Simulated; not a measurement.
Reactions of CH₆BSb, SMILES `[BH2][SbH][CH3]`.

Gas-phase electronic energies from the program, PBE0-D4/def2-TZVP geometries. CCSD(T)/CBS adds triple-zeta CCSD(T) − MP2 to the extrapolated MP2 energy (def2 sets, frozen cores). This one scheme is used for every species. DFT in def2-TZVPP. Elements past krypton have def2 core potentials. For Sb, Se, Sn, Te outer-core shells are correlated without core-valence functions, which leaves a few kJ/mol of doubt a bond. Scalar relativity is left out up to krypton. Each species was taken in one conformer, which may not be the lowest. Close contacts that the SMILES don't draw, and that count in the energies: Se···B 2.25 Å in `B[SiH](F)[SeH]`.

```tsv
reaction	B2PLYP (kcal/mol)	MP2/CBS(def2) (kcal/mol)	r2SCAN-D4 (kcal/mol)
`[BH2][SbH][CH3]` + `CBF` → `BCBF` + `[CH3][SbH2]`	-2.2	-0.7	-2.5
`[BH2][SbH][CH3]` + SiH₄ → `[CH3][SbH][SiH3]` + BH₃	-4.3	-5.5	-4.3
`[BH2][SbH][CH3]` + `OC([SiH3])[TeH]` → `[BH2][SbH][TeH]` + `CC(O)[SiH3]`	-24.9	-24.6	-24.6
`[BH2][SbH][CH3]` + `[SiH3]OCCS` → `[CH3][SbH][CH2]S` + `BCO[SiH3]`	0.4	-0.7	0.3
`[BH2][SbH][CH3]` + `N#COCO` → `BCOC#N` + `[CH3][SbH][OH]`	-15.3	-16.2	-14.3
`[BH2][SbH][CH3]` + `N[SiH](F)[SeH]` → `[CH3][SbH][NH2]` + `B[SiH](F)[SeH]`	23.4	23.5	19.9
`[BH2][SbH][CH3]` + `[SiH3][SnH3]` → `[BH2][SnH2][SiH3]` + `[CH3][SbH2]`	3.6	4.0	3.9
```

(1) Give the CCSD(T)/CBS values in the same order. (An estimate is asked.)

Largest T1 diagnostic: 0.015, for `[BH2][SbH][CH3]`.

## Answers

(1) The calculation gave: -1.1, -4.7, -24.2, 0.4, -15.2, 23.6, 3.6 kcal/mol.

Wall-clock times of runs on species here (4 to 13 atoms): PBE0-D4/def2-TZVPP single point (21 runs), 0.45 to 4.9 s each; r2SCAN-D4/def2-TZVPP single point (21 runs), 0.9 to 7.5 s each; CCSD(T)/def2-TZVPP single point (21 runs), 0.85 s to 5.9 min each; PBE0-D4/def2-TZVP vibrational analysis (18 runs), 3.5 s to 4.7 min each. They ran on 2 to 4 threads of various AMD EPYC, Arm Neoverse and Intel Xeon processors (where recorded). Some hosts were shared, so the times are rough. The program was a development build.
